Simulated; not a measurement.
Born–Oppenheimer molecular dynamics of Cl$_{2}$GeH$_{4}$ (7 atoms, charge 0, multiplicity 1). It starts at the highest image of a converged band. Of that band: Neighbouring images differ by up to 1.9 eV, so the band resolves the path poorly. A vibrational analysis at the climbing image gives one clearly imaginary mode, 1104i cm⁻¹: a first-order saddle point.

Computed with RKS PBE0-D4/def2-SVP.

| Property | Result |
| --- | --- |
| ensemble | NVE (velocity Verlet) |
| time step | 0.5 fs |
| steps asked | 200 |
| starting velocities drawn for | 100 K |
| seed | 3423 |

First frame:

```xyz
7
Properties=species:S:1:pos:R:3
Ge 0.207 0.128 -0.053
H -0.482 0.237 1.585
Cl 2.054 -0.137 -1.159
H -0.684 1.173 -0.716
H -0.277 -1.334 -0.024
Cl 1.470 1.829 1.461
H 0.209 0.914 1.771
```

Q: How far do the bonds stretch over the last three quarters of this one trajectory? (Pairs bonded in most of those frames.)

A: 
```
   bond  mean (Å)  spread (Å)  shortest  longest
Ge1–Cl3     2.150       0.018      2.13     2.18
 Ge1–H4     1.537       0.012      1.51     1.56
 Ge1–H5     1.534       0.015      1.51     1.57
Ge1–Cl6     2.231       0.212      1.91     2.54
  H2–H7     0.763       0.011      0.75     0.79
```

Mean temperature of the second half: 2704 K. The conserved energy stayed within 0.058 meV per atom of its start (net change -0.00071 meV per atom), so the integration is sound. The kinetic energy rose, since the run started high on the potential surface and went downhill. It ends in pieces (Cl2GeH2 + H2), so much of that is their flight and rotation, not heat. A run of 0.1 ps of so small a system gives no equilibrium averages. The orbitals stay closed-shell, which can raise the energy where a bond breaks towards radicals; this wasn't checked here.

Time of the run: 6.6 min on 2 threads of Arm Neoverse V2, on a shared host, peak memory 0.18 GiB.
